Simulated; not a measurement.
Wavefunction ladder for C₂H₄BFO (`OC1CB1F`)

Cartesian coordinates in Å:
```
O 0.397 0.365 -1.597
C -0.272 0.442 -0.366
C -0.399 -0.896 0.447
B 0.424 0.252 0.977
F 1.332 0.657 1.829
H 0.974 1.128 -1.677
H -1.231 0.963 -0.413
H 0.178 -1.736 0.057
H -1.404 -1.175 0.744
```

The species carries charge 0 and has multiplicity 1. The structure was optimised at the PBE0-D4/def2-TZVP level. It is one conformer, not always the lowest. Frozen core, restricted reference. CBS rows extrapolate triple and quadruple zeta; past MP2 they add the triple-zeta difference.

```tsv
basis	HF (Eh)	MP2 corr.	CCSD corr.	(T)	CCSD(T) total
def2-SVP	-276.81903	-0.71696	-0.75031	?	?
def2-TZVPP	-277.15100	-0.90870	-0.93187	?	?
def2-QZVPP	?	-0.97993	–	–	–
CBS(def2)	-277.16530	-1.03269	?	as TZ	?
```

Task: Fill in the withheld values. (Best estimate.)

Result: the program gave: def2-SVP (T): -0.01987; def2-SVP CCSD(T) total: -277.58921; def2-TZVPP (T): -0.03515; def2-TZVPP CCSD(T) total: -278.11802; def2-QZVPP HF (Eh): -277.16357; CBS(def2) CCSD corr.: -1.05587; CBS(def2) CCSD(T) total: -278.25632.

Wall-clock times of runs on this molecule (9 atoms): PBE0-D4/def2-SVP single point, 1.2 s; CCSD(T)/def2-SVP single point, 6 s; PBE0-D4/def2-TZVP relaxation, 40 s; PBE0-D4/def2-TZVP vibrational analysis, 2.4 min. They ran on 2 threads of Arm Neoverse V1. The hosts were shared, so the times are rough. The program was a development build.
